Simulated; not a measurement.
Neutral einsteinium, configuration [Rn] 5f10 6d1 7s2 (not the ground configuration). Calculated with a radial shooting solver on a logarithmic mesh with Libxc functionals: scalar-relativistic Kohn-Sham, PBE, spin-polarised, spherical densities, finite nucleus; open shells are filled with parallel spins first (spin-orbit coupling, left out, can overturn this in heavy ions); Fermi nuclear charge, rms radius 5.85 fm (estimated from 0.836 A^(1/3) + 0.57 fm).

Unscreened Slater integrals over Kohn-Sham orbitals (hartree). They are taken over the spin-up orbitals.

F0(6d,6d): 0.29503
F2(6d,6d): 0.14514
F4(6d,6d): 0.093039
F0(6d,7s): 0.26537
G2(6d,7s): 0.11082
F0(6d,5f): 0.38875
F2(6d,5f): 0.10428
F4(6d,5f): 0.051550
G1(6d,5f): 0.053679
G3(6d,5f): 0.039762
G5(6d,5f): 0.029801
F0(6d,6p): 0.37165
F2(6d,6p): 0.15392
G1(6d,6p): 0.15665
G3(6d,6p): 0.096711
F0(7s,7s): 0.24861
F0(7s,5f): 0.31796
G3(7s,5f): 0.015247
F0(7s,6p): 0.30824
G1(7s,6p): 0.029489
F0(5f,5f): 0.82932
F2(5f,5f): 0.40967
F4(5f,5f): 0.26707
F6(5f,5f): 0.19598
F0(5f,6p): 0.64371
F2(5f,6p): 0.27844
G2(5f,6p): 0.17774
G4(5f,6p): 0.13148
F0(6p,6p): 0.56491
F2(6p,6p): 0.30774

Derived for the open shells (J is the average intra-shell exchange parameter used in DFT+U). 5f: F4/F2 = 0.652, F6/F2 = 0.478, J = (286 F2 + 195 F4 + 250 F6)/6435 = 0.03391 hartree. 6d: Racah B = F2/49 - 5 F4/441 = 0.001907 hartree, C = 35 F4/441 = 0.007384 hartree, C/B = 3.87, F4/F2 = 0.641, J = (F2 + F4)/14 = 0.01701 hartree.

Cost: the run behind this took 0.29 s on one thread (processor not recorded).
